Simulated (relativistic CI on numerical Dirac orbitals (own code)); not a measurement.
One change at a time: Lr LVII

Base calculation: Dirac-Coulomb-Breit CI, separate exchange-only KLI orbitals for each configuration, model QED, unscaled Slater integrals.

Configurations in the expansion (outside the closed core [Ar] 3d10): 4s²4p⁶4d¹⁰4f, 4s²4p⁶4d⁹4f², 4s²4p⁵4d¹⁰4f², 4s²4p⁶4d¹⁰5s, 4s²4p⁴4d¹⁰4f³, 4s²4p⁶4d¹⁰5p, 4s4p⁶4d¹⁰4f², 4s²4p⁶4d⁹4f5s, 4s²4p⁶4d⁸4f²5s, 4s²4p⁶4d¹⁰5d, 4s²4p⁶4d⁹5s², 4s²4p⁶4d⁹4f5p, 4s²4p⁶4d¹⁰5f, 4p⁶4d¹⁰4f³, 4s²4p⁶4d⁹5s5p, 4s²4p⁶4d¹⁰5g. Levels of other configurations are missing.

Variants: (1) non-relativistic limit; (2) one mean potential for all configurations. Shifts of the energy above 4s²4p⁶4d¹⁰4f ²F°5/2, in eV, for the lowest level and the first level of each name with at least 55 % of one term (blank where a level changes its place among those of its configuration and J or its character, or is not in the variant):

```tsv
Level	Base	Δ(1)	Δ(2)
4s²4p⁶4d¹⁰4f ²F°5/2	0.000	0.000	0.000
4s²4p⁶4d¹⁰4f ²F°7/2	29.429	-29.429	+0.008
4s²4p⁶4d⁹4f² ⁴F3/2	339.611	-12.900	-0.278
4s²4p⁶4d⁹4f² ⁴K15/2	371.167	-36.187	-0.282
4s²4p⁶4d⁹4f² ²L17/2	377.967		-0.279
4s²4p⁶4d⁹4f² ²D3/2	379.445	-39.902	-0.279
4s²4p⁶4d⁹4f² ²K15/2	390.830	-48.456	-0.278
4s²4p⁶4d⁹4f² ²I13/2	392.694		-0.277
4s²4p⁶4d⁹4f² ⁴K17/2	400.601		-0.285
4s²4p⁶4d⁹4f² ²F7/2	403.480		-0.284
```

At this charge energies of transitions that change n are usually good to better than 1 %, and those within a shell (Δn = 0) to a few per cent.

Ionisation energy from the two ground configurations alone: base 3307.31 eV. The NIST ASD value (theoretical) is 3250 eV.

LS names give the leading component of a level, which can be under half, so a name can repeat, a term be missing and a line seem to break the LS rules.

Time and hardware: 3 timed runs behind this needed 0.79 to 1.2 s of wall time each, on one thread (processor not recorded).
